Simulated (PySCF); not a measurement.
CaF₂, triplet, at the geometry of the source list (a higher spin typed on purpose: for a closed-shell molecule this is an excited state). Base run: CASSCF(6,6)/6-31G* (PySCF).

Here is a job for PySCF.
```python
from pyscf import gto, scf, mcscf
import numpy

mol = gto.M(
    atom='''
Ca    0.72130000    0.06710000   -0.11560000
F    -0.62560000    1.10850000   -0.93460000
F    -0.09570000   -1.17560000    1.05020000
''',
    basis='6-31g*',
    spin=2,
    verbose=4,
)

mf = scf.ROHF(mol)
mf.kernel()
mc = mcscf.CASSCF(mf, 6, 6)
mc.fix_spin_(ss=2.0)
mc.kernel()
occ = numpy.linalg.eigvalsh(mc.fcisolver.make_rdm1(mc.ci, mc.ncas, mc.nelecas))[::-1]
ss = mc.fcisolver.spin_square(mc.ci, mc.ncas, mc.nelecas)[0]
print('natural occupations', occ.round(4), ' <S^2>', round(ss, 4))
```

Variants of this job, named by their change:

```csv
change,ΔE vs base (kcal/mol),natural occupations,<S^2> of the state,core-seconds (rough)
base,0.000,1.98 1.98 1.00 1.00 0.02 0.02,2.00,6
orbitals = fixed (CASCI),63.4,2.00 2.00 1.00 1.00 0.00 0.00,2.00,1
"active space = 2 electrons, 3 orbitals",64.7,1.00 1.00 0.00,2.00,1
solver = newton,?,?,2.00,10
fix_spin_ = off,0.000,1.98 1.98 1.00 1.00 0.02 0.02,2.00,7
correction = SC-NEVPT2,?,1.98 1.98 1.00 1.00 0.02 0.02,2.00,6
"active space = 4 electrons, 5 orbitals",?,?,2.00,20
orbitals = fixed (CASCI); correction = SC-NEVPT2,-190.4,2.00 2.00 1.00 1.00 0.00 0.00,2.00,1
conv_tol = 1e-5,0.001,1.98 1.98 1.00 1.00 0.02 0.02,2.00,5
"active space = 2 electrons, 4 orbitals",64.7,1.00 1.00 0.00 0.00,2.00,1
state_average = 2 states,14.54,-,-,10
```

### Question
Fill in the missing entries.

### Answer

- solver = newton, ΔE vs base (kcal/mol): 13.69
- solver = newton, natural occupations: 1.99 1.99 1.00 1.00 0.01 0.01
- correction = SC-NEVPT2, ΔE vs base (kcal/mol): -171.8
- active space = 4 electrons, 5 orbitals, ΔE vs base (kcal/mol): 19.14
- active space = 4 electrons, 5 orbitals, natural occupations: 1.99 1.00 1.00 0.01 0.00

Active orbitals are taken around the Fermi level unless the row says otherwise; CASSCF can end in different local minima, and two programs can end on different orbitals. State-averaged rows give the lowest state.

Open shells are given as the SCF converged; they aren't shown to be the lowest states, and a large step between rows can be another state.
